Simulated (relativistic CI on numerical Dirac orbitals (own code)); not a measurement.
## Sensitivity of the levels of Cm45+ to α and to the nuclear radius

Method of calculation: Dirac-Coulomb-Breit CI, orbitals from a KLI potential per configuration, derivatives by finite differences, unscaled Slater integrals, QED left out (own radial code, finite nucleus).

Configurations in the expansion (outside the closed core [Ar] 3d10 4p6 4d10): 4s2 4f5, 4s2 4f4 5s, 4s2 4f3 5s2, 4s 4f4 5s2, 4f5 5s2. Levels of other configurations are missing.

With x = (α/α₀)² − 1 an excitation energy changes as ω = ω₀ + qx; K = 2q/ω₀ is the relative enhancement. Terms are leading LS components, so labels can repeat. The field-shift factor is F = δν/δ⟨r²⟩ for the transition from the lowest level.

Lowest level 4s2 4f5 4G°_5/2.

```tsv
Level	ω₀ (cm⁻¹)	q (cm⁻¹)	F (GHz/fm²)
4s2 4f5 6H°_7/2	106485	133400	16.9
4s2 4f5 6H°_5/2	119744	129700	16.8
4s2 4f5 4F°_3/2	126781	130200	17
4s2 4f5 6F°_1/2	141050	137800	18.3
4s2 4f5 2L°_15/2	150073	120400	17
4s2 4f5 6H°_9/2	151602	147400	19.6
4s2 4f5 4I°_11/2	165831	138500	19.2
4s2 4f5 4I°_13/2	171565	135500	19.1
4s2 4f5 6F°_7/2	178529	161800	21.8
4s2 4f5 4G°_9/2	201813	159700	22.3
4s2 4f5 4P°_5/2	221581	157400	22.5
4s2 4f5 4G°_11/2	228058	164400	23.5
4s2 4f5 4P°_3/2	246191	142600	21.7
4s2 4f5 4I°_9/2	250736	242200	32.2
4s2 4f5 6F°_5/2	255230	256300	33.7
4s2 4f5 4M°_15/2	260738	258000	34.3
4s2 4f5 6H°_11/2	264949	259500	34.5
4s2 4f5 4F°_3/2	264986	260700	34.5
4s2 4f5 6H°_13/2	270314	264800	35.2
4s2 4f5 2P°_1/2	273229	249000	33.4
4s2 4f5 2G°_7/2	276353	231400	31.8
4s2 4f5 4M°_17/2	277571	250800	34.1
4s2 4f5 4G°_7/2	291501	263400	35.5
```

At this charge energies of transitions that change n are usually good to better than 1 %, and those within a shell (Δn = 0) to a few per cent.

Problem. Which transition from the lowest level has the largest |K|?

Solution. 4s2 4f5 6H°_7/2 at 106485 cm⁻¹, K = 2.51.
